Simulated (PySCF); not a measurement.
C$_{4}$H$_{7}$, charge -1, singlet, geometry from GFN2-xTB; B3LYP/6-31G, IEF-PCM(tetrahydrofuran) (PySCF).

Input for PySCF:
```python
from pyscf import gto, scf, dft, solvent

mol = gto.M(
    atom='''
C    -0.190241    0.130603    1.423309
C    -0.004990    0.116648    0.059086
H    -0.287449    1.056326    1.975773
H    -0.207554   -0.779681    2.011697
C     0.086767    1.204930   -0.780612
H     0.177322    1.091179   -1.855013
H    -0.032235    2.217556   -0.417331
C     0.103564   -1.248710   -0.600348
H     0.366004   -2.021010    0.126191
H    -0.848143   -1.536620   -1.061734
H     0.861453   -1.248571   -1.388200
''',
    basis='6-31g',
    charge=-1,
    spin=0,
    verbose=3,
)

mf = dft.RKS(mol)
mf.xc = 'b3lyp'
mf = mf.PCM()
mf.with_solvent.method = 'IEF-PCM'
mf.with_solvent.eps = 7.4257
mf.with_solvent.lebedev_order = 41
mf.kernel()
mf.analyze()
```

What the program printed (banner, timings and long lists left out):

```
WARN: PCM is an experimental feature. It is still in testing.
Features and APIs may be changed in the future.

converged SCF energy = -156.609885757018
**** MO energy ****
MO #1   energy= -10.1231015079946  occ= 2
MO #2   energy= -10.1092894055343  occ= 2
MO #3   energy= -10.0522931078451  occ= 2
MO #4   energy= -10.0492199515238  occ= 2
MO #5   energy= -0.727013265054777 occ= 2
MO #6   energy= -0.61746547884863  occ= 2
MO #7   energy= -0.573548107461383 occ= 2
MO #8   energy= -0.442906562872166 occ= 2
MO #9   energy= -0.380148055828842 occ= 2
MO #10  energy= -0.37182552085481  occ= 2
MO #11  energy= -0.365454638350014 occ= 2
MO #12  energy= -0.305269604613713 occ= 2
MO #13  energy= -0.288181060699833 occ= 2
MO #14  energy= -0.264793097829426 occ= 2
MO #15  energy= -0.199838259152779 occ= 2
MO #16  energy= -0.0619613773526422 occ= 2
MO #17  energy= 0.136752712806051  occ= 0
MO #18  energy= 0.149589850884836  occ= 0
MO #19  energy= 0.191708476854255  occ= 0
MO #20  energy= 0.206050098177083  occ= 0
MO #21  energy= 0.216516137538402  occ= 0
MO #22  energy= 0.226535210997747  occ= 0
MO #23  energy= 0.240906628454874  occ= 0
MO #24  energy= 0.27372172115133   occ= 0
 ** Mulliken atomic charges  **
charge of    0C =     -0.57878
charge of    1C =      0.03125
charge of    2H =      0.04762
charge of    3H =      0.04831
charge of    4C =     -0.59132
charge of    5H =      0.04616
charge of    6H =      0.04620
charge of    7C =     -0.31746
charge of    8H =      0.08772
charge of    9H =      0.09204
charge of   10H =      0.08826

WARN: System has nonzero charge -1; the dipole moment is origin-dependent.
Location of origin: [0. 0. 0.]

Dipole moment(X, Y, Z, Debye):  0.09378, -3.04805, -1.39686
```
